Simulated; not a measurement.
Gas-phase electronic energies from the program, PBE0-D4/def2-TZVP geometries. CCSD(T)/CBS is the MP2 limit (def2-TZVPP, def2-QZVPP) plus CCSD(T) − MP2 in def2-TZVPP, frozen cores. DFT in def2-TZVPP. Scalar relativity is left out up to krypton. Each species was taken in one conformer, which may not be the lowest.

`C[SiH2]C(F)BF` + `[CH3][Zn][NH2]` → `C[SiH2][Zn][NH2]` + `CC(F)BF`  (redistribution)

CCSD(T)/CBS gives -2.2 kcal/mol.

**Question.** Another level gave -1.3 kcal/mol. Which?
A. B2PLYP/def2-TZVPP
B. SCS-MP2/def2-TZVPP
C. PBE/def2-TZVPP
D. MP2/def2-TZVPP

**Answer.** B. SCS-MP2/def2-TZVPP -1.3, PBE -3.6, MP2/def2-TZVPP -0.3, B2PLYP -2.3 kcal/mol.

Largest T1 diagnostic among the species: 0.014.

In def2-TZVPP, CCSD(T) changes the Hartree–Fock value by +3.8 kcal/mol (the triples alone add +0.5 kcal/mol) and MP2 changes it by +5.5 kcal/mol. The D4 term adds +0.9 kcal/mol with B3LYP and +0.5 kcal/mol with PBE0; it sums over pairs of atoms, weighted by their polarisabilities, and B3LYP, whose exchange is more repulsive, gets the larger term.

B3LYP here is the variant with VWN-RPA as its local correlation; programs differ in this.

CCSD(T)/CBS has its own doubt, a few kJ/mol, so smaller differences from it don't rank the levels.

Wall-clock times of runs on species here (8 to 13 atoms): PBE0-D4/def2-TZVPP single point (4 runs), 1.3 to 7.5 s each on 2 to 4 threads, plus one NVIDIA H100 GPU for one of the runs; PBE0-D4/def2-TZVP vibrational analysis (2 runs), 43 s to 4.9 min each on 4 threads. They ran on various AMD EPYC, Arm Neoverse and Intel Xeon processors. The hosts and some GPUs were shared, and the program was a development build.
